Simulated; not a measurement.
`[CH3][Al]([OH])[AlH2]` + H₂ → `[CH3][AlH][OH]` + `[AlH3]` at 700 K and 1 bar (hydrogenolysis of the Al–Al bond).

Gas-phase electronic energies from the program, PBE0-D4/def2-TZVP geometries. CCSD(T)/CBS is the MP2 limit (def2-TZVPP, def2-QZVPP) plus CCSD(T) − MP2 in def2-TZVPP, frozen cores. This one scheme is used for every species. Each species was taken in one conformer, which may not be the lowest.

| species | CCSD(T)/CBS energy (Eh) | H − E (kJ/mol) | S (J/(mol·K)) |
| --- | --- | --- | --- |
| `[CH3][Al]([OH])[AlH2]` | -600.90874 | 248.3 | 504.7 |
| H₂ | -1.17544 | 46.8 | 155.3 |
| `[CH3][AlH][OH]` | -358.31021 | 207.1 | 395.2 |
| `[AlH3]` | -243.78045 | 80.2 | 251.4 |

H − E and S are ideal-gas, rigid-rotor, harmonic terms from PBE0-D4/def2-TZVP, for one conformer and one mirror image of each species. For small species the MP2-based limit differs from directly extrapolated CCSD(T) by up to some mEh (0.8 for H₂); such offsets cancel only in part. 1 Eh = 2625.50 kJ/mol, R = 8.31446 J/(mol·K).

Problem. By hand: ΔE, ΔH, ΔS and ΔG.

Solution. ΔE = (-358.31021) + (-243.78045) − (-600.90874) − (-1.17544) = -0.00648 Eh = -17.0 kJ/mol. Δ(H − E) = 207.1 + 80.2 − 248.3 − 46.8 = -7.8, so ΔH = -24.8 kJ/mol. ΔS = 395.2 + 251.4 − 504.7 − 155.3 = -13.4 J/(mol·K). ΔG = -24.8 − 700 × (-13.4)/1000 = -15.4 kJ/mol.

Problem. By hand: the equilibrium constant, and the temperature at which ΔG would vanish if ΔH and ΔS stayed fixed.

Solution. log₁₀ K = −ΔG/(RT ln 10) = 1.1. ΔG = 0 at ΔH/ΔS = 1851 K, though so small a ΔS makes that figure unsure.

TΔS isn't small against ΔH here. A doubt of 5 kJ/mol in ΔE shifts log₁₀ K by 0.4 here. Other conformers and mirror images would add mixing entropy, several J/(mol·K) or more a flexible species. Modes under 60 cm⁻¹, often nearly free rotors, make the harmonic entropy too high. These are equilibria of isolated gas molecules and say nothing of rates. Largest T1 diagnostic: 0.012 (customary marks: 0.02 for closed shells, 0.045 for open ones).

Wall times of runs on species here (2 to 10 atoms): PBE0-D4/def2-TZVPP single point (4 runs), 0.05 to 3.9 s each; CCSD(T)/def2-QZVPP single point (2 runs), 0.15 to 4.9 s each; PBE0-D4/def2-TZVP relaxation (4 runs), 0.15 s to 3.6 min each; CCSD(T)/def2-TZVPP single point (4 runs), 0.1 to 96 s each; MP2/def2-QZVPP single point (2 runs), 18 to 26 s each; PBE0-D4/def2-TZVP vibrational analysis (4 runs), 0.15 s to 2.6 min each. They ran on 2 threads of Arm Neoverse V1 (where recorded). Some hosts were shared with other jobs. The program was a development build.
